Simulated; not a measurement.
`[SiH3]O[CH2][AlH][Cl]` + `N=CCl` → `[SiH3]/N=C/Cl` + `O[CH2][AlH][Cl]`  (ligand exchange at the Si–O bond)

Calculated with an electronic-structure code (gas phase, PBE0-D4/def2-TZVP geometries, no zero-point term in ΔE). CCSD(T)/CBS adds triple-zeta CCSD(T) − MP2 to the extrapolated MP2 energy (def2 sets, frozen cores). This one scheme is used for every species. DFT in def2-TZVPP. B3LYP here is the variant with VWN-RPA as its local correlation; programs differ in this. Each species was taken in one conformer, which may not be the lowest.

(1) Is it downhill or uphill in electronic energy at CCSD(T)/CBS, and by how much? (Best estimate.)

(2) What do these levels give: PBE-D4, r2SCAN-D4, B3LYP-D4, ωB97X-V, PBE, r2SCAN, PBE0, B3LYP, MP2/def2-TZVPP, CCSD/def2-TZVPP, CCSD(T)/def2-TZVPP, SCS-MP2/def2-QZVPP? (Best estimate.)

Largest T1 diagnostic among the species: 0.013.

Answers

(1) The program gave: Uphill: ΔE = +0.54 eV.

(2) Computed: PBE-D4 0.46, r2SCAN-D4 0.52, B3LYP-D4 0.47, ωB97X-V 0.53, PBE 0.43, r2SCAN 0.51, PBE0 0.46, B3LYP 0.42, MP2/def2-TZVPP 0.52, CCSD/def2-TZVPP 0.55, CCSD(T)/def2-TZVPP 0.55, SCS-MP2/def2-QZVPP 0.53 eV.

From PBE to PBE0 (25 % exact exchange), in def2-TZVPP and without D4, ΔE moves by +0.03 eV. In def2-TZVPP, CCSD(T) changes the Hartree–Fock value by +0.09 eV (the triples alone add +0.01 eV) and MP2 changes it by +0.06 eV. The D4 term adds +0.05 eV with B3LYP and +0.03 eV with PBE0; it sums over pairs of atoms, weighted by their polarisabilities, and B3LYP, whose exchange is more repulsive, gets the larger term.

Wall times of runs on species here (5 to 11 atoms): PBE-D4/def2-TZVPP single point (4 runs), 1.1 to 2.5 s each on 2 to 4 threads; r2SCAN-D4/def2-TZVPP single point (4 runs), 2.4 to 4.9 s each on 2 to 4 threads; MP2/def2-QZVPP single point (3 runs), 15 to 20 s each on 2 to 4 threads; PBE0-D4/def2-TZVP vibrational analysis (3 runs), 28 to 94 s each on 2 threads. They ran on various Arm Neoverse and Intel Xeon processors. The hosts were shared, so the times are rough. The program was a development build.
